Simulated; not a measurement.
# Nudged elastic band run: SiH₉C₃₆F₁₀

The input (input.yaml):

```yaml
crystal:
  lattice:
    - [7.573114, 0.0, 0.0]
    - [3.786557, 6.558509, 0.0]
    - [0.0, 0.0, 17.036426]
  atoms:
    - { symbol: H, position: [0.1111111, 0.1111111, 0.0586978] }
    - { symbol: H, position: [0.4444444, 0.1111111, 0.0586978] }
    - { symbol: H, position: [0.7777778, 0.1111111, 0.0586978] }
    - { symbol: H, position: [0.1111111, 0.4444444, 0.0586978] }
    - { symbol: H, position: [0.4444444, 0.4444444, 0.0586978] }
    - { symbol: H, position: [0.7777778, 0.4444444, 0.0586978] }
    - { symbol: H, position: [0.1111111, 0.7777778, 0.0586978] }
    - { symbol: H, position: [0.4444444, 0.7777778, 0.0586978] }
    - { symbol: H, position: [0.7777778, 0.7777778, 0.0586978] }
    - { symbol: C, position: [0.1111111, 0.1111111, 0.1232653] }
    - { symbol: C, position: [0.4444444, 0.1111111, 0.1232653] }
    - { symbol: C, position: [0.7777778, 0.1111111, 0.1232653] }
    - { symbol: C, position: [0.1111111, 0.4444444, 0.1232653] }
    - { symbol: C, position: [0.4444444, 0.4444444, 0.1232653] }
    - { symbol: C, position: [0.7777778, 0.4444444, 0.1232653] }
    - { symbol: C, position: [0.1111111, 0.7777778, 0.1232653] }
    - { symbol: C, position: [0.4444444, 0.7777778, 0.1232653] }
    - { symbol: C, position: [0.7777778, 0.7777778, 0.1232653] }
    - { symbol: C, position: [-0.1111111, 0.2222222, 0.1535114] }
    - { symbol: C, position: [0.2222222, 0.2222222, 0.1535114] }
    - { symbol: C, position: [0.5555556, 0.2222222, 0.1535114] }
    - { symbol: C, position: [-0.1111111, 0.5555556, 0.1535114] }
    - { symbol: C, position: [0.2222222, 0.5555556, 0.1535114] }
    - { symbol: C, position: [0.5555556, 0.5555556, 0.1535114] }
    - { symbol: C, position: [-0.1111111, 0.8888889, 0.1535114] }
    - { symbol: C, position: [0.2222222, 0.8888889, 0.1535114] }
    - { symbol: C, position: [0.5555556, 0.8888889, 0.1535114] }
    - { symbol: C, position: [-0.1103949, 0.22079234, 0.24493382] }
    - { symbol: C, position: [0.22213038, 0.22213496, 0.24468216] }
    - { symbol: C, position: [0.5557309, 0.22213466, 0.2446823] }
    - { symbol: C, position: [-0.11097686, 0.55549548, 0.24510938] }
    - { symbol: C, position: [0.22212528, 0.55574203, 0.2446841] }
    - { symbol: C, position: [0.55548076, 0.55549803, 0.24511301] }
    - { symbol: C, position: [-0.11039713, 0.88961084, 0.24492871] }
    - { symbol: C, position: [0.2207832, 0.88961268, 0.24493178] }
    - { symbol: C, position: [0.5554806, 0.88903174, 0.24511051] }
    - { symbol: C, position: [-3.34e-06, 5.55e-06, 0.26734087], spin: 0.34 }
    - { symbol: C, position: [0.33235345, 0.00017134, 0.27432061] }
    - { symbol: C, position: [0.66748023, 0.00016737, 0.27432124] }
    - { symbol: C, position: [0.00016179, 0.33236746, 0.27431374] }
    - { symbol: C, position: [0.33332694, 0.33334115, 0.27415801] }
    - { symbol: C, position: [0.66746887, 0.33236836, 0.27430595] }
    - { symbol: C, position: [0.00016113, 0.66748933, 0.27432498] }
    - { symbol: C, position: [0.33234504, 0.6674903, 0.27431751] }
    - { symbol: C, position: [0.66666582, 0.66667338, 0.27447044] }
    - { symbol: F, position: [0.32820707, 0.00028257, 0.35519818] }
    - { symbol: F, position: [0.6715176, 0.00027495, 0.35519388] }
    - { symbol: F, position: [0.00027883, 0.32823945, 0.35519979] }
    - { symbol: F, position: [0.33332539, 0.33333874, 0.35496347] }
    - { symbol: F, position: [0.67148803, 0.32823484, 0.35520198] }
    - { symbol: F, position: [0.00026687, 0.67153841, 0.35519505] }
    - { symbol: F, position: [0.32818583, 0.67154213, 0.35520252] }
    - { symbol: F, position: [0.66666698, 0.66668254, 0.35531551] }
    - { symbol: Si, position: [-0.02345638, 0.04990269, 0.55616611] }
    - { symbol: F, position: [0.08061699, 0.14287499, 0.61435956] }
    - { symbol: F, position: [-0.13919756, -0.01380309, 0.6213685] }
magnetization:
  spin_polarized: true
basis:
  ecutwfc: 420.0
kpoints:
  mp_grid: { grid: [2, 2, 1] }
hamiltonian:
  xc: pbe
  pseudopotentials: { kind: paw, paw: { folder: soft_1 } }
scf:
  occupations: { method: gaussian, width: 0.02 }
  lower_state_search: "off"
neb:
  images: 5
  f_tol: 0.05
  initial_path: idpp
  max_iterations: 13
  constraints:
    - { sites: [0, 1, 2, 3, 4, 5, 6, 7, 8, 9, 10, 11, 12, 13, 14, 15, 16, 17, 18, 19, 20, 21, 22, 23, 24, 25, 26] }
  final_atoms:
    - { symbol: H, position: [0.1111111, 0.11111111, 0.05869776] }
    - { symbol: H, position: [0.44444442, 0.11111111, 0.05869776] }
    - { symbol: H, position: [0.77777774, 0.11111111, 0.05869776] }
    - { symbol: H, position: [0.1111111, 0.44444443, 0.05869776] }
    - { symbol: H, position: [0.44444442, 0.44444443, 0.05869776] }
    - { symbol: H, position: [0.77777774, 0.44444443, 0.05869776] }
    - { symbol: H, position: [0.1111111, 0.77777775, 0.05869776] }
    - { symbol: H, position: [0.44444442, 0.77777775, 0.05869776] }
    - { symbol: H, position: [0.77777773, 0.77777775, 0.05869776] }
    - { symbol: C, position: [0.1111111, 0.11111111, 0.12326529] }
    - { symbol: C, position: [0.44444442, 0.11111111, 0.12326529] }
    - { symbol: C, position: [0.77777774, 0.11111111, 0.12326529] }
    - { symbol: C, position: [0.1111111, 0.44444443, 0.12326529] }
    - { symbol: C, position: [0.44444442, 0.44444443, 0.12326529] }
    - { symbol: C, position: [0.77777774, 0.44444443, 0.12326529] }
    - { symbol: C, position: [0.1111111, 0.77777775, 0.12326529] }
    - { symbol: C, position: [0.44444442, 0.77777775, 0.12326529] }
    - { symbol: C, position: [0.77777773, 0.77777775, 0.12326529] }
    - { symbol: C, position: [-0.11111111, 0.22222221, 0.15351137] }
    - { symbol: C, position: [0.22222221, 0.22222221, 0.15351137] }
    - { symbol: C, position: [0.55555553, 0.22222221, 0.15351137] }
    - { symbol: C, position: [-0.11111111, 0.55555554, 0.15351137] }
    - { symbol: C, position: [0.22222221, 0.55555554, 0.15351137] }
    - { symbol: C, position: [0.55555552, 0.55555554, 0.15351137] }
    - { symbol: C, position: [-0.11111111, 0.88888886, 0.15351137] }
    - { symbol: C, position: [0.2222222, 0.88888886, 0.15351137] }
    - { symbol: C, position: [0.55555552, 0.88888886, 0.15351137] }
    - { symbol: C, position: [-0.1103977, 0.22078567, 0.24493199] }
    - { symbol: C, position: [0.22213115, 0.22213132, 0.24468469] }
    - { symbol: C, position: [0.55573885, 0.22212829, 0.24468441] }
    - { symbol: C, position: [-0.11097516, 0.55548844, 0.24511777] }
    - { symbol: C, position: [0.22213011, 0.5557373, 0.24468592] }
    - { symbol: C, position: [0.5554849, 0.55548486, 0.24511577] }
    - { symbol: C, position: [-0.11039641, 0.88960524, 0.24493088] }
    - { symbol: C, position: [0.22078513, 0.88960131, 0.24492923] }
    - { symbol: C, position: [0.55549177, 0.889023, 0.24511364] }
    - { symbol: C, position: [-3.15e-06, -2.83e-06, 0.26734] }
    - { symbol: C, position: [0.3323576, 0.00015147, 0.27431109] }
    - { symbol: C, position: [0.6674827, 0.00016398, 0.27432603] }
    - { symbol: C, position: [0.0001552, 0.33235356, 0.27431584] }
    - { symbol: C, position: [0.33333806, 0.33333355, 0.27415398] }
    - { symbol: C, position: [0.66748002, 0.33235185, 0.27432593] }
    - { symbol: C, position: [0.00016223, 0.66748369, 0.27432353] }
    - { symbol: C, position: [0.33235363, 0.66747945, 0.27431772] }
    - { symbol: C, position: [0.66666377, 0.66666472, 0.27446468] }
    - { symbol: F, position: [0.32817727, 0.00026783, 0.3552025] }
    - { symbol: F, position: [0.67154702, 0.00027137, 0.35519297] }
    - { symbol: F, position: [0.00026573, 0.32817275, 0.35521036] }
    - { symbol: F, position: [0.3333365, 0.33333244, 0.35497547] }
    - { symbol: F, position: [0.67154218, 0.32817804, 0.35519489] }
    - { symbol: F, position: [0.00026836, 0.67154911, 0.35519729] }
    - { symbol: F, position: [0.3281712, 0.67154656, 0.35520195] }
    - { symbol: F, position: [0.6666656, 0.66666261, 0.3553287] }
    - { symbol: Si, position: [0.22631981, 0.11428731, 0.58349291] }
    - { symbol: F, position: [0.34504422, 0.14119749, 0.65852973] }
    - { symbol: F, position: [0.060468, 0.07651537, 0.63023686] }
  order_check: false
```

Command:

```bash
$ dft run input.yaml --threads 4 --pin off --max-ram 10240MiB --backend cpu --events-out ev --progress --plain --runs-dir out
```

Output, in part (warnings, iteration lines):

```
NEB end point (image 0): max|allowed force component| = 6.446e-3 eV/Å (the criterion of neb.relax_end_points is 1.000e-2)
NEB end point (image 6): max|allowed force component| = 2.964e-2 eV/Å (the criterion of neb.relax_end_points is 1.000e-2)
NEB iter   1: max|band force component| = 4.541e-1 eV/Å  barrier→ = 0.0160 eV  barrier← = 0.0111 eV  CI = image 3  Δτ_max = 0.1801 Å  (84 SCF iters)
NEB iter   2: max|band force component| = 3.464e-1 eV/Å  barrier→ = 0.0088 eV  barrier← = 0.0039 eV  CI = image 3  Δτ_max = 0.1293 Å  (35 SCF iters)
NEB iter   3: max|band force component| = 1.964e-1 eV/Å  barrier→ = 0.0050 eV  barrier← = 0.0001 eV  CI = image 4  Δτ_max = 0.0474 Å  (33 SCF iters)
NEB iter   4: max|band force component| = 2.466e-1 eV/Å  barrier→ = 0.0047 eV  barrier← = -0.0002 eV  CI = image 5  Δτ_max = 0.0523 Å  (29 SCF iters)
NEB iter   5: max|band force component| = 1.093e-2 eV/Å  barrier→ = 0.0046 eV  barrier← = -0.0003 eV  CI = image 5  Δτ_max = 0.0000 Å  (32 SCF iters)
```

The run converged. The highest image is an end point: on this band no image between the ends rises above it. Limits of this set-up: thin slab, slab without dipole correction, no dispersion correction for a molecule that may bind weakly, a typed lattice constant that wasn't relaxed here.

Final band:

| image | path coordinate (Å) | energy (eV) |
| --- | --- | --- |
| 0 | 0.00 | 0.000 |
| 1 | 0.62 | 0.001 |
| 2 | 1.25 | 0.002 |
| 3 | 1.87 | 0.003 |
| 4 | 2.49 | 0.004 |
| 5 | 3.11 | 0.005 |
| 6 | 3.68 | 0.005 |

Run time: 17 min on 4 threads of Arm Neoverse V1, with other jobs on the host, peak memory 6.8 GiB.
